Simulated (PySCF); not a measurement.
A series of derivatives of C#CC1=CC[SiH2]1

Parent skeleton `[CH:1]#[C:2][C:3]1=[CH:4][CH2:5][SiH2:6]1`; one hydrogen on atom 1 is replaced by X. Hydrogens on one atom are averaged.

Computational details: GFN2-xTB structure, GIAO PBE0/pcSseg-1 shieldings, in PySCF (gas phase, equivalent nuclei averaged, relativity neglected, a single conformation).

Referencing at the same level of theory: ¹³C, ²⁹Si, ¹H against TMS.

Parent (X = H): C1 89.9, C2 85.4, C3 134.8, C4 168.8, C5 19.0, Si6 -34.3, H(C4) 7.38, H(C5) 1.94, H(Si6) 5.06 ppm. Effects are Δδ = δ(X) − δ(H), positive for deshielding.

**Question.** Give Δδ (ppm) for X = COOH, CHCl2, C(S)CH3, isopropenyl, CF3, nPr, cPr, CHO, CH2F.

**Answer.** 
| X | SMILES | C1 | C2 | C3 | C4 | C5 | Si6 | H(C4) | H(C5) | H(Si6) |
| --- | --- | --- | --- | --- | --- | --- | --- | --- | --- | --- |
| COOH | O=C(O)C#CC1=CC[SiH2]1 | +0.3 | +5.2 | -1.8 | +8.8 | +1.4 | +1.9 | +0.32 | +0.12 | +0.08 |
| CHCl2 | ClC(Cl)C#CC1=CC[SiH2]1 | +4.5 | +14.1 | -1.8 | +1.0 | +1.1 | +1.6 | -0.01 | +0.09 | +0.08 |
| C(S)CH3 | CC(=S)C#CC1=CC[SiH2]1 | +14.2 | +25.4 | +0.6 | +4.9 | +2.1 | +2.0 | +0.11 | +0.13 | +0.09 |
| isopropenyl | C=C(C)C#CC1=CC[SiH2]1 | +12.0 | +11.4 | +0.2 | -3.3 | +0.1 | -0.2 | -0.12 | +0.02 | +0.01 |
| CF3 | FC(F)(F)C#CC1=CC[SiH2]1 | -2.8 | +6.0 | -3.6 | +5.2 | +1.4 | +3.3 | +0.22 | +0.15 | +0.08 |
| nPr | CCCC#CC1=CC[SiH2]1 | +12.8 | +1.0 | +1.0 | -4.4 | -0.5 | -1.5 | -0.19 | -0.03 | -0.03 |
| cPr | C(#CC1CC1)C1=CC[SiH2]1 | +17.7 | -4.5 | +0.5 | -6.3 | -0.5 | -1.6 | -0.24 | -0.04 | -0.09 |
| CHO | O=CC#CC1=CC[SiH2]1 | +9.9 | +16.2 | -2.4 | -3.1 | +1.0 | +4.6 | -0.06 | +0.14 | +0.10 |
| CH2F | FCC#CC1=CC[SiH2]1 | +6.7 | +10.8 | -0.9 | -5.7 | +0.2 | +0.4 | -0.22 | +0.03 | +0.03 |

**Question.** Which position responds most, and to which substituents?

**Answer.** C2: from -4.5 ppm with cPr to +25.4 ppm with C(S)CH3.

Time and hardware: 10 timed runs behind this (PBE0/pcSseg-1 NMR shielding; inputs of 12 to 21 atoms) took 32 to 55 s of wall time each (median 43 s), on one thread of various Arm Neoverse processors. The hosts were shared, so the times are rough.
